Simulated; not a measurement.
Mg3.25+, configuration [He] 2s2 2p(up 3, down 1.75) (fractional occupations, a model configuration).

Method: non-relativistic Kohn-Sham, PBE, spin-polarised, spherical densities, point nucleus; computed with a radial shooting solver on a logarithmic mesh with Libxc functionals.

Energy parts (hartree):
| part | energy |
|---|---|
| total | -195.24968 |
| kinetic | 194.96780 |
| electron-nucleus | -449.37521 |
| Hartree | 73.91557 |
| exchange-correlation | -14.75784 |

Orbitals (lengths in bohr, moments of r in powers of bohr; r(max) is where P^2 peaks; r(90%) holds 90 % of the orbital's charge):
| orbital | occ. | eigenvalue (hartree) | r(90%) | <r^4> | r(max) |
|---|---|---|---|---|---|
| 1s up | 1 | -48.70539 | 0.234 | 0.001382 | 0.08539 |
| 1s down | 1 | -48.64598 | 0.234 | 0.001374 | 0.08535 |
| 2s up | 1 | -5.06731 | 1.04 | 0.5072 | 0.5353 |
| 2s down | 1 | -4.94295 | 1.05 | 0.5267 | 0.5377 |
| 2p up | 3 | -3.88597 | 1.05 | 0.5337 | 0.4595 |
| 2p down | 1.75 | -3.75172 | 1.07 | 0.5694 | 0.4632 |

The highest occupied level is 2p down at -102.09 eV. Summed over all electrons, <r^2> = 3.490 bohr^2, which gives a Langevin (diamagnetic) susceptibility term of -2.76 x 10^-6 cm^3/mol. Spin moment in Bohr magnetons: 1.25. The electron density at the nucleus is 1100 e/bohr^3. The spin density at the nucleus is -0.1141 e/bohr^3 (1s -0.8202, 2s 0.7060), a Fermi contact field of -5.98 T. Virial ratio -V/T = 2.00145.

The calculation behind this needed 0.1 s on one thread (processor not recorded).
